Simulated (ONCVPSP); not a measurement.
# Pseudopotential generation for californium: ONCV, PBEsol, scalar-relativistic.

| Quantity | Value |
| --- | --- |
| Element | Cf (Z = 98) |
| Generator | ONCVPSP 4.0.1 |
| Type | optimised norm-conserving Vanderbilt (ONCV) |
| Functional | PBEsol |
| Relativity | scalar-relativistic |
| Frozen core | [Rn] |
| Valence charge | 12 |
| Reference configuration | 5f10 7s2 |
| Partial waves | 7s: rc 3.55 bohr, ncon 3, nbas 7, qcut 1.4 1/bohr, 2 projectors, debl 2.1 Ha; p scattering state at 0.17 Ha: rc 3.70 bohr, ncon 3, nbas 6, qcut 2.4 1/bohr, 2 projectors, debl 0.7 Ha; d scattering state at 0.11 Ha: rc 3.80 bohr, ncon 3, nbas 7, qcut 2.4 1/bohr, 1 projector; 5f: rc 1.40 bohr, ncon 4, nbas 8, qcut 12.5 1/bohr, 2 projectors, debl 2.3 Ha |
| Local potential | polynomial inside 1.00 bohr (lpopt 5, dvloc0 2 Ha) |
| Core correction | Teter function, fcfact 2.75, rcfact 1.3 |

In the p channel the program set the typed energies aside and used 0.050, 0.750 Ha. In the d channel the program set the typed energies aside and used -0.029 Ha.

All-electron outer shells of the reference configuration (PBEsol, scalar-relativistic, ld1.x):

| shell | level (eV) | outermost node (bohr) | outermost maximum (bohr) |
| --- | --- | --- | --- |
| 5f | -4.09 | 0.38 | 0.87 |
| 7s | -4.00 | 1.56 | 3.29 |

What the tests gave:

- Cutoffs needed: 60 Ha and 67 Ha (the cutoffs (Ha) at which the residual kinetic energy of the hardest occupied pseudo-wave falls to 1 and 0.1 mHa per electron)
- Ghost test: ghosts flagged at negative energy: s at -359.1 eV, s at -28.9 eV, p at -280.3 eV, p at -6.3 eV, d at -15.3 eV (a further GHOST(-) flag falls on a real empty level of the atom); GHOST(+) flagged for d at 215.9 eV; a true bound ghost makes a file unfit for plane-wave use
- Largest excitation error: -1037 meV (all-electron minus pseudo) for 5f9 7s0, out of 4 test configurations
- rms error of d²Exc/dni dnj: 9.77 mHa without and 9.20 mHa with the model core

Generation and tests took about 6.6 s on one core of a shared server CPU.
